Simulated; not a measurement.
Values are calculated unless marked as measured or tabulated.
All-electron atom: Mc I in [Rn] 5f14 6d10 7s2 7p2 6f1 (a chosen configuration; the ground configuration is not known). Code: a radial shooting solver on a logarithmic mesh with Libxc functionals. Model: scalar-relativistic Kohn-Sham, revPBE, spin-polarised, spherical densities, finite nucleus; open shells are filled with parallel spins first (spin-orbit coupling, left out, can overturn this in heavy ions); Fermi nuclear charge, rms radius 6.1 fm (estimated from 0.836 A^(1/3) + 0.57 fm).

Local quantities along the radius. ELF = 1/(1 + alpha^2) is the electron localisation function; alpha = (tau - tau_W)/tau_unif compares the Pauli kinetic energy density with that of the uniform gas (summed over spins). tau is taken from the large components.

```
   r/bohr * ELF (the largest magnitude, 0.999, reaches the edge; | marks zero)
 0.001596 |                                                      *
 0.001918 |                                                      *
 0.002306 |                                                      *
 0.002772 |                                                      *
 0.003332 |                                                      *
 0.004005 |                                                     *
 0.004814 |                                                    *
 0.005787 |                                                 *
 0.006956 |                                            *
 0.008361 |                                  *
  0.01005 |                       *
  0.01208 |                  *
  0.01464 |                   *
  0.01759 |                          *
  0.02115 |                                  *
  0.02542 |                                        *
  0.03056 |                                        *
  0.03673 |                                   *
  0.04415 |                        *
  0.05307 |                  *
  0.06379 |                       *
  0.07667 |                                 *
  0.09216 |                                     *
   0.1108 |                               *
   0.1332 |                   *
   0.1613 |                     *
   0.1939 |                                  *
   0.2331 |                                     *
   0.2802 |                            *
   0.3368 |                *
   0.4049 |                       *
   0.4866 |                                  *
    0.585 |                                 *
   0.7031 |                         *
   0.8452 |                       *
    1.016 |                           *
    1.221 |                              *
    1.468 |                             *
    1.779 |                          *
    2.138 |                        *
     2.57 |                        *
    3.089 |                         *
    3.713 |                       *
    4.463 |               *
    5.364 |  *
    6.448 *
    7.751 *
    9.316 *
     11.2 |*
    13.46 |*
    16.31 | *
    19.61 |*
    23.57 *
    28.33 *
    34.05 *
```

On this mesh the ELF has minima near r = 0.012, 0.053, 0.13, 0.34, 0.85 bohr, which separate the shells, and maxima near 0.031 (0.75), 0.092 (0.69), 0.23 (0.70), 0.49 (0.64), 1.2 (0.57), 3.1 (0.47).

The run behind this took 0.69 s of wall time on one thread (processor not recorded).
